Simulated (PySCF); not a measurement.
Geometry:
| atom | x (Å) | y (Å) | z (Å) |
| --- | --- | --- | --- |
| Mo1 | 0.439 | 0.011 | 0.730 |
| O2 | -0.039 | 0.047 | 2.341 |
| O3 | 2.121 | -0.006 | 0.729 |
| O4 | -0.192 | 1.499 | -0.161 |
| C5 | -0.072 | 2.925 | -0.191 |
| C6 | 1.182 | 3.264 | -0.986 |
| C7 | -1.329 | 3.441 | -0.878 |
| C8 | 0.023 | 3.437 | 1.241 |
| H9 | 1.318 | 4.354 | -1.051 |
| H10 | 2.071 | 2.831 | -0.503 |
| H11 | 1.110 | 2.859 | -2.006 |
| H12 | -1.413 | 3.017 | -1.889 |
| H13 | -1.302 | 4.538 | -0.959 |
| H14 | -2.222 | 3.153 | -0.305 |
| H15 | 0.929 | 3.052 | 1.734 |
| H16 | -0.851 | 3.116 | 1.826 |
| H17 | 0.068 | 4.536 | 1.254 |
| O18 | -0.224 | -1.501 | -0.095 |
| C19 | -0.152 | -2.929 | -0.066 |
| C20 | -0.408 | -3.395 | 1.361 |
| C21 | -1.241 | -3.421 | -1.010 |
| C22 | 1.233 | -3.340 | -0.547 |
| H23 | -0.405 | -4.494 | 1.414 |
| H24 | 0.370 | -3.018 | 2.042 |
| H25 | -1.383 | -3.030 | 1.717 |
| H26 | -2.227 | -3.077 | -0.667 |
| H27 | -1.248 | -4.521 | -1.051 |
| H28 | -1.071 | -3.033 | -2.025 |
| H29 | 2.010 | -2.927 | 0.114 |
| H30 | 1.412 | -2.964 | -1.565 |
| H31 | 1.331 | -4.435 | -0.556 |

Geometry: PBE0-D3(BJ)/def2-SVP; GIAO shifts from PySCF, gas phase, scalar relativity only through the core potential, averaged over equivalent atoms.

At KT2/pcSseg-1 (def2-TZVP on Mo) (334 basis functions):
```
                                                                 atoms  δ (ppm)
                                                                 O2/O3    843.0
                                                                O4/O18    344.7
                                                                C5/C19     86.9
                                                  C6/C7/C8/C20/C21/C22     31.5
H9/H10/H11/H12/H13/H14/H15/H16/H17/H23/H24/H25/H26/H27/H28/H29/H30/H31     1.45
```

Referencing at the same level of theory: ¹⁷O (330.66 ppm) vs H2O; ¹³C (183.22 ppm) and ¹H (31.18 ppm) vs TMS.

Question: Estimate the result of repeating the calculation with PBE0/pcSseg-1 (def2-TZVP on Mo).

Answer: 
| atoms | δ at PBE0/pcSseg-1 (def2-TZVP on Mo) | change |
| --- | --- | --- |
| O2/O3 | 930.7 | +87.7 |
| O4/O18 | 333.5 | -11.2 |
| C5/C19 | 84.0 | -2.9 |
| C6/C7/C8/C20/C21/C22 | 31.6 | +0.1 |
| H9/H10/H11/H12/H13/H14/H15/H16/H17/H23/H24/H25/H26/H27/H28/H29/H30/H31 | 1.40 | -0.05 |

References, each an isolated molecule treated in the same way: ¹⁷O (σref 334.56) against H2O; TMS for ¹³C (σref 184.41), ¹H (σref 31.27).

The largest change is at O2/O3 (oxygen bonded to Mo). Cost: 334 basis functions.

Mo is described by an effective core potential, so it has no shielding of its own here; spin–orbit effects on the atoms bonded to it, which can be large, are absent, and the values of these neighbours are rough. Unscaled 17O shifts of doubly bonded oxygen tend to come out too high, by tens of ppm or more. Experimental scales use liquid or dissolved standards, which lie at an offset from isolated H2O (liquid H2O: subtract about 36 ppm).

Wall times with 31 atoms in the input: PBE0/pcSseg-1 Mo:def2-TZVP NMR shielding, 97 s; KT2/pcSseg-1 Mo:def2-TZVP NMR shielding, 1.8 min. They ran on 2 threads of AMD EPYC 7R43. This isn't a like-for-like benchmark. The hosts were shared, so the times are rough.
